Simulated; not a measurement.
Values are calculated unless marked as measured or tabulated.
Correlation energies from several functionals, in hartree. Species: Cr [Ar] 3d5 4s1; Sm59+ [He] 2s1; Sn3+ [Kr] 4d10 5s1; Rg [Rn] 5f14 6d10 7s1; Rn [Rn]. Level of theory: non-relativistic Kohn-Sham, PBE, spin-polarised, spherical densities, point nucleus (a radial shooting solver on a logarithmic mesh with Libxc functionals). Every spin shell is full or empty, so the densities are truly spherical. Functionals are evaluated on that one density, not self-consistently.

functional	Cr	Sm59+	Sn3+	Rg	Rn
PW92	-1.9372	-0.38179	-4.6208	-12.087	-8.9914
Wigner	-1.1087	-0.11981	-2.5176	-6.0209	-4.6459
PBEsol	-1.1357	-0.077998	-2.9026	-8.1628	-5.9524
P86	-1.1169	-0.30327	-2.9046	-8.2115	-5.9824
AM05	-1.7754	-0.33433	-4.3083	-11.469	-8.4811
revTPSS	-1.0024	-0.059135	-2.5961	-7.3933	-5.3668
SCAN	-0.99195	-0.063320	-2.5532	-7.4014	-5.3452
r2SCAN	-1.0007	-0.063466	-2.5671	-7.4001	-5.3655
Tao-Mo	-0.92415	-0.041710	-2.4821	-7.2214	-5.2043

Time and hardware: 5 timed runs behind this needed 0.05 to 0.28 s of wall time each (median 0.17 s), on one thread (processor not recorded).
